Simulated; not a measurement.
Reactions of `BO[SiH](C)Br`.

Calculated with an electronic-structure code (gas phase, PBE0-D4/def2-TZVP geometries, no zero-point term in ΔE). CCSD(T)/CBS adds triple-zeta CCSD(T) − MP2 to the extrapolated MP2 energy (def2 sets, frozen cores). This one scheme is used for every species. For Br, Ga outer-core shells are correlated without core-valence functions, which leaves a few kJ/mol of doubt a bond. Scalar relativity is left out up to krypton. Each species was taken in one conformer, which may not be the lowest.

Task: Order these by ΔE at CCSD(T)/CBS, lowest first. (An estimate is asked.)
A. `BO[SiH](C)Br` + `[OH][Ga]([Br])[O][SiH3]` → `C[O][Ga]([Br])[O][SiH3]` + `BO[SiH2]Br`
B. `BO[SiH](C)Br` + `[SiH3]N[SiH3]` → `BN([SiH3])[SiH3]` + `C[SiH](O)Br`
C. `BO[SiH](C)Br` + `OC[SiH2]Cl` → `C[SiH](O)Br` + `BOC[SiH2]Cl`
D. `BO[SiH](C)Br` + `BS` → `BSB` + `C[SiH](O)Br`
E. `BO[SiH](C)Br` + `CB(N)F` → `BO[SiH](C)C` + `NB(F)Br`
F. `BO[SiH](C)Br` + `CC#CS` → `C[SiH](C)Br` + `BOC#CS`

Result: C (-2.8 kcal/mol), B (+2.4 kcal/mol), E (+8.8 kcal/mol), D (+16.3 kcal/mol), A (+28.4 kcal/mol), F (+44.7 kcal/mol).

Largest T1 diagnostic: 0.015, for `BOC#CS`.

Wall times of runs on species here: PBE0-D4/def2-TZVP vibrational analysis (13 runs), 8 s to 3.5 min each. They ran on 2 to 4 threads of various AMD EPYC, Arm Neoverse and Intel Xeon processors (where recorded), plus one NVIDIA H100 GPU for one of the runs. Some shared hosts and GPUs; development build.
